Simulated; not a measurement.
Dispersion coefficients C6 (hartree bohr^6) between ground-configuration atoms and ions, from the Casimir-Polder integral (3/pi) of alpha_A(iw) alpha_B(iw). Method: non-relativistic Kohn-Sham, PBE, spin-polarised, spherical densities, point nucleus; computed with a radial shooting solver on a logarithmic mesh with Libxc functionals. Response by self-consistent Sternheimer equations with the Hartree and adiabatic LDA kernel. For heavy and open-shell atoms this level of theory can miss by tens of per cent.

\begin{tabular}{lrrrrrrrr}
C6 & Hg & Tl+ & Pb2+ & Bi3+ & At5+ & Rn6+ & Fr7+ & Ra8+ \\ \hline
Hg & 595.3 &  &  &  &  &  &  &  \\
Tl+ & 374.9 & 243.4 &  &  &  &  &  &  \\
Pb2+ & 270.6 & 178.9 & 132.9 &  &  &  &  &  \\
Bi3+ & 208.6 & 139.7 & 104.7 & 82.93 &  &  &  &  \\
At5+ & 138.2 & 94.25 & 71.45 & 57.08 & 39.78 &  &  &  \\
Rn6+ & 116.5 & 79.93 & 60.86 & 48.78 & 34.16 & 29.39 &  &  \\
Fr7+ & 99.68 & 68.80 & 52.59 & 42.27 & 29.73 & 25.62 & 22.36 &  \\
Ra8+ & 86.40 & 59.94 & 45.96 & 37.04 & 26.15 & 22.57 & 19.72 & 17.41 \\
\end{tabular}

Static polarisabilities (bohr^3): Hg ([Hg]) 58.79, Tl+ ([Hg]) 30.44, Pb2+ ([Hg]) 19.76, Bi3+ ([Hg]) 14.18, At5+ ([Hg]) 8.543, Rn6+ ([Hg]) 6.951, Fr7+ ([Hg]) 5.777, Ra8+ ([Hg]) 4.881. The combination rule 2 Ca Cb / ((alpha_b/alpha_a) Ca + (alpha_a/alpha_b) Cb) gives 22.53 for Ra8+-Rn6+, against 22.57 from the integral.

Cost: 8 timed runs behind this took 3.1 to 3.5 s of wall time each (median 3.2 s), on one thread (processor not recorded).
